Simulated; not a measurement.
Reactions of C₃H₅B (`BC1=CC1`).

Calculated with an electronic-structure code (gas phase, PBE0-D4/def2-TZVP geometries, no zero-point term in ΔE). CCSD(T)/CBS is the MP2 limit (def2-TZVPP, def2-QZVPP) plus CCSD(T) − MP2 in def2-TZVPP, frozen cores. This one scheme is used for every species, atoms too. Double bonds are as drawn, so ΔE can hold a change between cis and trans. Functionals use def2-TZVPP. Open shells (•) are unrestricted, without spin–orbit coupling. Spin–orbit coupling would lower the free atoms: a little for B, C. def2 core potentials past Kr. Bonds to Ge, Sb are less sure, by a few kJ/mol each and by 10 to 20 or more in all where they break to atoms, as the def2 sets lack core-valence functions. Scalar relativity is left out up to krypton. One conformer a species, not always the lowest.

| reaction | B2PLYP (kcal/mol) | PBE-D4 (kcal/mol) | CCSD(T)/CBS(def2) (kcal/mol) |
| --- | --- | --- | --- |
| `BC1=CC1` + disilane → `B[SiH2][SiH3]` + `C1=CC1` | 18.2 | 19.0 | 18.1 |
| `BC1=CC1` + `CC(O)N[SiH3]` → `BNC(C)O` + `[SiH3]C1=CC1` | -19.1 | -17.0 | -17.6 |
| `BC1=CC1` + `CC(O)F` → `BOC(C)F` + `C1=CC1` | -19.5 | -14.5 | -18.0 |
| `BC1=CC1` + `C/C(S)=C/O` → `B/C=C(\C)S` + `OC1=CC1` | 2.7 | 3.4 | 5.4 |
| `BC1=CC1` + NH₃ → `NC1=CC1` + BH₃ | 22.2 | 24.6 | 25.3 |
| `BC1=CC1` + `FBC[SiH3]` → `BCBF` + `[SiH3]C1=CC1` | 5.8 | 9.1 | 6.9 |
| `BC1=CC1` + `S[CH2][GeH3]` → `BS[CH2][GeH3]` + `C1=CC1` | -12.1 | -10.5 | -11.4 |
| `BC1=CC1` → B• + 3 C• + 5 H• | 860.0 | 894.3 | 861.9 |
| `BC1=CC1` + `[SiH3][SbH][SiH3]` → `[BH2][SbH][SiH3]` + `[SiH3]C1=CC1` | 13.1 | 18.1 | 14.0 |
| `BC1=CC1` + `NCO[SiH3]` → `BOCN` + `[SiH3]C1=CC1` | -8.0 | -6.5 | -6.7 |

Largest T1 diagnostic: 0.015, for `[BH2][SbH][SiH3]`.

Wall-clock times of runs on species here (4 to 14 atoms): PBE-D4/def2-TZVPP single point (23 runs), 0.35 to 11 s each on 2 to 4 threads; CCSD(T)/def2-QZVPP single point (2 runs), 4.6 to 10 s each on 2 threads; MP2/def2-QZVPP single point (20 runs), 8.5 to 53 s each on 2 to 4 threads; PBE0-D4/def2-TZVP vibrational analysis (18 runs), 3.5 s to 5 min each on 2 to 4 threads. They ran on various AMD EPYC, Arm Neoverse and Intel Xeon processors (where recorded). Some hosts were shared, so the times are rough. The program was a development build.
